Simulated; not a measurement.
A set of 12 reactions (isomerisation), with CCSD(T)/CBS values in kJ/mol:

```json
{"reaction": "`[GeH3][CH2]N1C=C1` → `C[CH]([GeH3])C#N`", "ΔE": "-356.4"}
{"reaction": "`C[NH][SnH]([F])[O]C` → `C[N](C)[SnH]([OH])[F]`", "ΔE": "-32.9"}
{"reaction": "`CC1=CS1` → `C=CC=S`", "ΔE": "-120.1"}
{"reaction": "`COCN=C=N` → `N/C=N\\CC=O`", "ΔE": "-67.2"}
{"reaction": "`C#C[SiH](C)Cl` → `[SiH3]C1=C(Cl)C1`", "ΔE": "293.2"}
{"reaction": "`CN(C)[Si]Cl` → `C/C(Cl)=N\\[SiH3]`", "ΔE": "108.9"}
{"reaction": "`C[SiH2]SS` → `C[SiH](S)S`", "ΔE": "-107.6"}
{"reaction": "`CCCCC(C)(C)C` → `CCCCC(C)CC`", "ΔE": "11.4"}
{"reaction": "`OBCS[SiH3]` → `BO[SiH2]SC`", "ΔE": "-84.7"}
{"reaction": "`O[SiH2]O[SiH2][SiH3]` → `[SiH3]O[SiH2]O[SiH3]`", "ΔE": "-109.1"}
{"reaction": "`C[CH2][AlH2]` → `[CH3][AlH][CH3]`", "ΔE": "-62.4"}
{"reaction": "`CC[SiH2][TeH]` → `CC[Te][SiH3]`", "ΔE": "31.5"}
```

Program: an electronic-structure code. Geometries: PBE0-D4/def2-TZVP. ΔE: electronic, gas phase. CCSD(T)/CBS adds triple-zeta CCSD(T) − MP2 to the extrapolated MP2 energy (def2 sets, frozen cores). Double bonds are as drawn, so ΔE can hold a change between cis and trans. DFT in def2-TZVPP. B3LYP here is the variant with VWN-RPA as its local correlation; programs differ in this. Elements past krypton have def2 core potentials. For Ge, Sn, Te outer-core shells are correlated without core-valence functions, which leaves a few kJ/mol of doubt a bond. Scalar relativity is left out up to krypton. One conformer a species, not always the lowest.

Task: Give the mean, mean absolute and largest difference (level minus CCSD(T)/CBS, kJ/mol) for: PBE-D4, PBE0-D4, ωB97X-V, ωB97M-V, B2PLYP, PBE, B3LYP, SCS-MP2/def2-TZVPP, CCSD/def2-TZVPP, CCSD(T)/def2-TZVPP, MP2/def2-QZVPP, SCS-MP2/def2-QZVPP, HF/CBS(def2), MP2/CBS(def2). (An estimate is asked.)

Result: Computed: 
```
             level  mean  mean absolute  largest
            PBE-D4   3.6           12.4    -45.6
           PBE0-D4   2.5            9.2    -36.3
           ωB97X-V   0.5            6.3    -23.9
           ωB97M-V   1.8            3.7     -8.8
            B2PLYP  -1.8            5.1     12.9
               PBE   3.5           13.2    -46.1
             B3LYP  -1.0            6.6     16.5
SCS-MP2/def2-TZVPP  -3.2            5.7    -18.9
   CCSD/def2-TZVPP  -1.5            3.5    -14.2
CCSD(T)/def2-TZVPP  -1.3            3.0     -8.6
    MP2/def2-QZVPP  -1.4            4.9     11.8
SCS-MP2/def2-QZVPP  -2.6            5.2    -14.3
      HF/CBS(def2)  -7.5           16.1    -41.5
     MP2/CBS(def2)  -0.8            4.8     14.1
```

The largest T1 diagnostic in the set is 0.016, for `C=CC=S` (customary mark 0.02).

CCSD(T)/CBS is a level of theory with its own doubt, and the functionals carry their triple-zeta basis error, so these figures describe this set and don't rank the functionals.

Wall times of runs on species here (8 to 26 atoms): PBE-D4/def2-TZVPP single point (24 runs), 1.6 to 4.8 s each on 2 to 6 threads, plus one NVIDIA H100 GPU for 4 of the runs; wB97X-V/def2-TZVPP single point (24 runs), 2.6 to 16 s each on 2 to 6 threads, plus one NVIDIA H100 GPU for 4 of the runs; B97M-V/def2-TZVPP single point (14 runs), 2.7 to 18 s each on 2 to 6 threads, plus one NVIDIA H100 GPU for 2 of the runs; MP2/def2-QZVPP single point (24 runs), 4.8 to 60 s each on 2 to 6 threads, plus one NVIDIA H100 GPU for 4 of the runs; PBE0-D4/def2-TZVP relaxation (24 runs), 7 to 77 s each on 2 to 6 threads, plus one NVIDIA H100 GPU for 4 of the runs; PBE0-D4/def2-TZVP vibrational analysis (12 runs), 58 s to 5.4 min each on 2 to 4 threads. They ran on various AMD EPYC, Arm Neoverse and Intel Xeon processors (where recorded). Some hosts and some GPUs were shared, so the times are rough. The program was a development build.
